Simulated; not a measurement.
Consider the redistribution: `[NH2][Ti]([OH])([OH])[OH]` + `CC1=CC(C(F)(F)F)=[O+][Ti-]([OH])([OH])([F])[O]1` → `CC1=CC(C(F)(F)F)=[O+][Ti-]([OH])([OH])([OH])[O]1` + `[NH2][Ti]([OH])([OH])[F]`.

Computed with an electronic-structure code on PBE0-D4/def2-TZVP structures; ΔE is electronic, products minus reactants. CCSD(T)/CBS is the MP2 limit (def2-TZVPP, def2-QZVPP) plus CCSD(T) − MP2 in def2-TZVPP, frozen cores. Functionals use def2-TZVPP. HSE06 is defined as in plane-wave codes. For Ti outer-core shells are correlated without core-valence functions, which leaves a few kJ/mol of doubt a bond. Scalar relativity is left out up to krypton. Each species was taken in one conformer, which may not be the lowest.

Is it downhill or uphill in electronic energy at CCSD(T)/CBS, and by how much? (Estimate.)

Computed: Downhill: ΔE = -0.04 eV.

What do these levels give: r2SCANh-D4, revPBE, r2SCAN, HSE06, HF/def2-SVP, HF/def2-TZVPP, CCSD(T)/def2-TZVPP, HF/def2-QZVPP, SCS-MP2/def2-QZVPP, HF/CBS(def2), MP2/CBS(def2), CCSD/CBS(def2)? (An estimate is asked.)

Computed: r2SCANh-D4 -0.04, revPBE -0.02, r2SCAN -0.03, HSE06 -0.03, HF/def2-SVP -0.08, HF/def2-TZVPP -0.08, CCSD(T)/def2-TZVPP -0.04, HF/def2-QZVPP -0.08, SCS-MP2/def2-QZVPP -0.05, HF/CBS(def2) -0.08, MP2/CBS(def2) -0.05, CCSD/CBS(def2) -0.05 eV.

Largest T1 diagnostic among the species: 0.024, so the coupled-cluster value is less sure than usual.

From BLYP to BHLYP (50 % exact exchange), in def2-TZVPP and without D4, ΔE moves by −0.03 eV. Leaving LDA and LC-ωPBE aside and taking each functional with its dispersion term where it has one, the values, not all of them listed here, spread over 0.04 eV, from BHLYP-D4 to revPBE-D4.

Wall-clock times of runs on species here (9 to 21 atoms): revPBE-D4/def2-TZVPP single point (4 runs), 1.8 to 2.7 s each on 4 to 11 threads, plus one NVIDIA H100 GPU for 2 of the runs; CCSD(T)/def2-TZVPP single point (4 runs), 1.7 to 4.7 min each on 4 to 11 threads, plus one NVIDIA H100 GPU for 2 of the runs. They ran on AMD EPYC 7R13 or Arm Neoverse V2. The hosts were shared, and the program was a development build.
